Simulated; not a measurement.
## Energy profile

The step: CH₆Cl₂Si₂ ([CH3][Si]([SiH3])([Cl])[Cl]) + H₂O + H₂O → CH₄Cl₂OSi ([CH3][Si]([OH])([Cl])[Cl]) + SiH₄ + H₂O; bonds formed: Si1–O7, Si2–H8, H6–O9; bonds broken: Si1–Si2, H6–O7, H8–O9 (atoms numbered as in the saddle structure below).

Si1  (-0.518, 0.488, 0.028)
Si2  (1.901, -0.032, -0.573)
Cl3  (-2.241, 0.162, -1.159)
Cl4  (0.107, 2.271, -1.096)
C5  (-0.897, 1.440, 1.589)
H6  (-0.428, -2.088, -0.540)
O7  (-0.513, -1.123, 0.750)
H8  (0.446, -0.990, -1.240)
O9  (-0.109, -2.067, -1.501)
H10  (2.136, 0.793, 0.645)
H11  (2.532, -1.358, -0.302)
H12  (2.502, 0.586, -1.774)
H13  (-1.506, 0.867, 2.293)
H14  (0.042, 1.701, 2.085)
H15  (-1.410, 2.369, 1.340)
H16  (-1.149, -1.221, 1.465)
H17  (-0.892, -1.799, -2.010)
(Å)

Electronic energies by CCSD(T) at an estimated basis limit (MP2 extrapolated from triple and quadruple zeta, plus CCSD(T) − MP2 in triple zeta), on PBE0-D4/def2-TZVP structures; CH₁₀Cl₂O₂Si₂, singlet; no counterpoise correction. Basis: def2-TZVPP and def2-QZVPP; cores frozen in the correlated methods. Extrapolation: Hartree–Fock as exp(−7.88 √X), correlation as X^−2.97.

Question: Give the profile in kJ/mol, counted from the separated reactants. (Judge from chemistry; the value comes from the calculation.)

Answer: The calculation gives:
```json
{"point": "separated: CH₆Cl₂Si₂ (linked as [CH3][Si]([SiH3])([Cl])[Cl]; Si1, Si2, Cl3, Cl4, C5, H10, H11, H12, H13, H14, H15; singlet) + H₂O (H6, O7, H16; singlet) + H₂O (H8, O9, H17; singlet)", "kJ/mol": "0.0"}
{"point": "start structure", "kJ/mol": "-49.1"}
{"point": "saddle", "kJ/mol": "157.3"}
{"point": "end structure", "kJ/mol": "-156.2"}
{"point": "separated: CH₄Cl₂OSi (linked as [CH3][Si]([OH])([Cl])[Cl]; Si1, Cl3, Cl4, C5, O7, H13, H14, H15, H16; singlet) + SiH₄ (Si2, H8, H10, H11, H12; singlet) + H₂O (H6, O9, H17; singlet)", "kJ/mol": "-112.0"}
```

No T1 diagnostic of these runs exceeds 0.012.

For scale, one of the runs: CCSD(T)/def2-TZVPP, 401 basis functions, launched by `dft run in.yaml --threads 4 --pin off --events-out ev --progress --plain --max-ram 66560MiB --backend cuda --devices 0, --max-vram 37GiB`. The run took 25 s on 4 CPU threads of an AMD EPYC 7R13 and a share of one NVIDIA H100 (shared host), with 1 GiB of host memory at its peak.
